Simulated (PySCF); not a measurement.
Electrostatic solvation of a mixed set.

All values: PBE0/pcSseg-1 (PySCF, non-relativistic), each on one gas-phase PBE0-D3(BJ)/def2-SVP geometry that isn't relaxed in the solvent. The solvent is an IEF-PCM continuum (van der Waals radii × 1.2). Specific hydrogen bonds and non-electrostatic terms are outside this model.

**Question.** Order them by E(solvent) − E(gas) in chloroform (ε = 4.711), most negative first (kcal/mol).
A. `[CH3:1][O:2][c:3]1[cH:4][cH:5][c:6]([CH:7]=[O:8])[cH:9][cH:10]1` with C1–O2–C3–C4 -1°, C5–C6–C7–O8 0°
B. disulfur monoxide, `O=S=S`
C. `[CH3:1][c:2]1[cH:3][cH:4][cH:5][cH:6][c:7]1[C:8](=[O:9])[OH:10]` with C6–C7–C8–O9 180°, C7–C8–O10–H 180° (o-toluic acid)
D. `[CH2:1]=[C:2]([CH3:3])[C:4]1=[CH:5][BH:6][CH:7]=[CH:8][CH:9]=[CH:10]1` with C1–C2–C4–C5 -146°
E. `[CH3:1][C:2](=[O:3])[SiH2:4][SH:5]` with C1–C2–Si4–S5 -173°, C2–Si4–S5–H -6°

**Answer.** A (-5.5), C (-4.8), E (-3.6), D (-2.7), B (-2.3).

| SMILES | charge | ΔE (kcal/mol) | polarisation term (kcal/mol) | HOMO shift (eV) | dipole gas (D) | dipole solvent (D) | atoms |
| --- | --- | --- | --- | --- | --- | --- | --- |
| COc1ccc(C=O)cc1 | 0 | -5.5 | -6.2 | +0.04 | 4.08 | 4.85 | 18 |
| Cc1ccccc1C(=O)O | 0 | -4.8 | -5.1 | 0.00 | 1.51 | 1.91 | 18 |
| CC(=O)[SiH2]S | 0 | -3.6 | -4.0 | +0.04 | 3.31 | 4.10 | 11 |
| C=C(C)C1=CBC=CC=C1 | 0 | -2.7 | -3.1 | -0.01 | 2.17 | 2.84 | 21 |
| O=S=S | 0 | -2.3 | -2.5 | +0.11 | 1.62 | 1.92 | 3 |

The polarisation term is half the interaction of the solute with the induced surface charges.

Run times: 10 timed runs behind this (PBE0/pcSseg-1 NMR shielding; inputs of 3 to 21 atoms) took 2.5 to 53 s of wall time each (median 34 s), on one thread of Arm Neoverse N1 or Arm Neoverse V2 (where recorded). Some hosts were shared with other jobs, which can slow a run.
